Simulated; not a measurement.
Task: Method: scalar-relativistic Kohn-Sham, LB94 model potential, spin-polarised, spherical densities, finite nucleus; open shells are filled with parallel spins first (spin-orbit coupling, left out, can overturn this in heavy ions); Fermi nuclear charge, rms radius of each element as measured or else 0.836 A^(1/3) + 0.57 fm; computed with a radial shooting solver on a logarithmic mesh with Libxc functionals. Response by self-consistent Sternheimer equations with the Hartree and adiabatic LDA kernel, the relativistic mass of each level held fixed and spin-orbit coupling left out. For heavy and open-shell atoms this level of theory can miss by tens of per cent. Rank Th, Cd3+, Bi2+, Rn, K3+, Sn, Pm+, Cm (NIST ground configurations) by static dipole polarisability, largest first.

Result: Th 119.6, Cm 93.92, Pm+ 64.94, Sn 49.97, Rn 32.80, Bi2+ 14.11, Cd3+ 3.753, K3+ 3.040 bohr^3.

Cost: 8 timed runs behind this took 0.46 to 2.1 s of wall time each (median 1.3 s), on one thread (processor not recorded).
